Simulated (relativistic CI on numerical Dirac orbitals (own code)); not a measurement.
# Mc76+: computed level list

Computed by Dirac-Coulomb-Breit CI, KLI orbitals optimised for each configuration, model QED, unscaled Slater integrals (own radial code, finite nucleus).

Configuration list (outside the closed core [Ar] 3d10): 4s2.4p6.4d3, 4s2.4p6.4d2.4f, 4s2.4p5.4d4, 4s2.4p5.4d3.4f, 4s.4p6.4d4, 4s.4p6.4d3.4f, 4s2.4p6.4d.4f.5s, 4s2.4p6.4d2.5s, 4s2.4p6.4d2.5p, 4s2.4p5.4d3.5s, 4s2.4p6.4d2.5d, 4s2.4p6.4d2.5f, 4s2.4p6.4d.5s.5p, 4s2.4p6.4d2.5g, 4s2.4p5.4d3.5p, 4s.4p6.4d2.4f.5s, 4p6.4d4.4f, 4s2.4p6.4d2.6s, 4s.4p6.4d3.5s, 4s2.4p6.4d2.6p, 4s2.4p6.4d2.6f, 4s2.4p6.4d2.7p, 4s2.4p6.4d.4f2, 4s2.4p6.4f3, 4s2.4p5.4d.4f3, 4s.4p6.4d.4f3, 4s2.4p6.4f2.5s, 4s2.4p6.4d.5s2, 4s2.4p6.4f.5s2, 4s2.4p5.4d.4f.5s2, 4s.4p6.4d.4f.5s2, 4s2.4p6.4d.5p2, 4s2.4p6.4f.5p2, 4s2.4p5.4d.4f.5p2, 4s.4p6.4d.4f.5p2, 4s2.4p6.5s.5p2. Double excitations out of closed p, d and f shells are left out; levels of such configurations are missing from the list, as are those of other unlisted configurations, and high levels can miss mixing partners. These lack a partner that the ground configuration has and come out too high: 4s2.4p6.4d2.5p, 4s2.4p5.4d3.5s, 4s2.4p6.4d2.5d, 4s2.4p6.4d2.5f, 4s2.4p6.4d2.5g.

The lowest level is 4s2.4p6.4d3 2D_3/2, with 44 % of that term; Hund's rules for 4s2.4p6.4d3 give 4F with J = 3/2, of which the calculation keeps J, while another term leads.

```
No.  Configuration  Term     J   E (eV)    %  Lifetime (s)        jj configuration (%)
  1    4s2.4p6.4d3    2D   3/2    0.000   44                              4d3/2^3 (99)
  2    4s2.4p6.4d3    4F   5/2  175.601   76      1.73e-08          4d3/2^2 4d5/2 (99)
  3    4s2.4p6.4d3    4P   3/2  179.502   37      2.23e-08          4d3/2^2 4d5/2 (99)
  4    4s2.4p6.4d3    2H   9/2  182.918   51                        4d3/2^2 4d5/2 (99)
  5    4s2.4p6.4d3    2G   7/2  183.715   50      7.12e-06          4d3/2^2 4d5/2 (99)
  6    4s2.4p6.4d3    4P   1/2  183.812   54      6.04e-08         4d3/2^2 4d5/2 (100)
  7    4s2.4p6.4d3    2D   5/2  202.491   54      3.04e-07          4d3/2^2 4d5/2 (99)
  8    4p5.4d4(1S)   2P°   3/2  332.629   20      1.90e-11        4p3/2^3 4d3/2^4 (99)
  9    4s2.4p6.4d3    4F   7/2  357.630   74      1.06e-08          4d3/2 4d5/2^2 (99)
 10    4s2.4p6.4d3    4F   9/2  361.723   46      1.77e-08          4d3/2 4d5/2^2 (99)
 11    4s2.4p6.4d3    4P   3/2  365.209   39      1.01e-08          4d3/2 4d5/2^2 (99)
 12    4s2.4p6.4d3    4P   5/2  367.274   50      1.65e-08          4d3/2 4d5/2^2 (99)
 13    4s2.4p6.4d3    2P   1/2  367.564   54      1.46e-08          4d3/2 4d5/2^2 (99)
 14    4s2.4p6.4d3    2H  11/2  368.486  100      4.83e-08         4d3/2 4d5/2^2 (100)
 15    4s2.4p6.4d3    2F   7/2  374.920   71      3.80e-08          4d3/2 4d5/2^2 (99)
 16    4s2.4p6.4d3    2F   5/2  375.749   47      2.85e-08          4d3/2 4d5/2^2 (99)
 17    4s2.4p6.4d3    2D   3/2  391.525   86      2.42e-08          4d3/2 4d5/2^2 (99)
 18    4p5.4d4(3P)   4D°   5/2  501.804   30      2.13e-11  4p3/2^3 4d3/2^3 4d5/2 (99)
 19    4p5.4d4(5D)   4P°   1/2  508.536   27      1.19e-11  4p3/2^3 4d3/2^3 4d5/2 (99)
 20    4p5.4d4(3P)   2D°   3/2  509.436   26      2.45e-11  4p3/2^3 4d3/2^3 4d5/2 (99)
 21    4p5.4d4(1D)   2F°   7/2  509.753   26      2.60e-11  4p3/2^3 4d3/2^3 4d5/2 (98)
 22    4p5.4d4(3F)   4F°   9/2  509.898   26      2.59e-11  4p3/2^3 4d3/2^3 4d5/2 (99)
 23    4p5.4d4(1G)   2H°  11/2  513.522   32      4.90e-11  4p3/2^3 4d3/2^3 4d5/2 (99)
 24    4s2.4p5.4d4   2F°   7/2  516.223   22      1.52e-11  4p3/2^3 4d3/2^3 4d5/2 (98)
 25    4p5.4d4(1G)   2F°   5/2  519.811   25      1.28e-11  4p3/2^3 4d3/2^3 4d5/2 (97)
 26    4p5.4d4(3F)   4D°   3/2  524.783   20      1.37e-11  4p3/2^3 4d3/2^3 4d5/2 (98)
 27    4p5.4d4(3F)   4D°   5/2  525.776   21      6.79e-12  4p3/2^3 4d3/2^3 4d5/2 (95)
 28    4p5.4d4(3F)   2G°   9/2  528.159   33      3.99e-11  4p3/2^3 4d3/2^3 4d5/2 (99)
 29    4p5.4d4(1G)   2F°   5/2  530.274   25      1.45e-12  4p3/2^3 4d3/2^3 4d5/2 (71)
 30    4p5.4d4(1F)   2F°   7/2  531.166   26      2.52e-11  4p3/2^3 4d3/2^3 4d5/2 (99)
 31    4p5.4d4(1F)   2D°   3/2  536.192   25      9.51e-13  4p3/2^3 4d3/2^3 4d5/2 (63)
 32     4d2(1D).4f   2P°   1/2  537.148   22      6.80e-13  4p3/2^3 4d3/2^3 4d5/2 (56)
 33    4s2.4p6.4d3    2G   9/2  544.163   45      9.65e-09                4d5/2^3 (99)
 34     4d2(3F).4f   4H°   7/2  549.348   44      6.98e-11          4d3/2^2 4f5/2 (99)
 35     4d2(3F).4f   4I°   9/2  550.584   56      5.85e-11          4d3/2^2 4f5/2 (99)
 36    4s2.4p6.4d3    2P   3/2  554.146   47      9.44e-09                4d5/2^3 (99)
 37    4s2.4p6.4d3    2D   5/2  561.657   56      8.90e-09                4d5/2^3 (99)
 38     4d2(1S).4f   2F°   5/2  575.924   44      5.58e-11          4d3/2^2 4f5/2 (99)
 39     4d2(1D).4f   2P°   1/2  576.329   27      1.54e-13          4d3/2^2 4f5/2 (56)
 40     4d2(1D).4f   2D°   3/2  608.118   28      8.28e-14          4d3/2^2 4f5/2 (62)
 41     4d2(3F).4f   4G°   5/2  613.707   27      7.25e-14          4d3/2^2 4f5/2 (63)
 42     4d2(1D).4f   2F°   7/2  619.641   28      1.75e-12          4d3/2^2 4f7/2 (94)
 43     4d2(3F).4f   4I°  11/2  623.611   28      2.23e-12          4d3/2^2 4f7/2 (94)
 44     4d2(1D).4f   2D°   5/2  623.998   26      9.81e-13          4d3/2^2 4f7/2 (90)
 45     4d2(3F).4f   4H°   9/2  624.687   30      2.10e-12          4d3/2^2 4f7/2 (94)
```

Energies count from the lowest computed level; ° marks odd parity; lifetimes are radiative, by E1, M1, E2, M2, E3 decay to levels of this space only; some are left blank where a channel outside the calculation adds to the decay or the decay crosses a small, uncertain gap. Percentages are summed over parent terms; the parents shown are those of the largest component, closed shells are left out there. Filled j subshells are mostly left out of the jj labels.

The mean weight of the leading LS term, summed over parents, in these 45 levels is 41 %, and that of the leading jj configuration (from the same eigenvectors) 94 %, so jj coupling describes them better and the LS labels are nominal.

At this charge energies of transitions that change n are usually good to better than 1 %, and those within a shell (Δn = 0) to a few per cent.

LS names give the leading component of a level, which can be under half, so a name can repeat, a term be missing and a line seem to break the LS rules.

Timing: the run behind this took 14 s of wall time on one thread of Intel Xeon 6975P-C (Granite Rapids). The host was shared, so the time is rough.
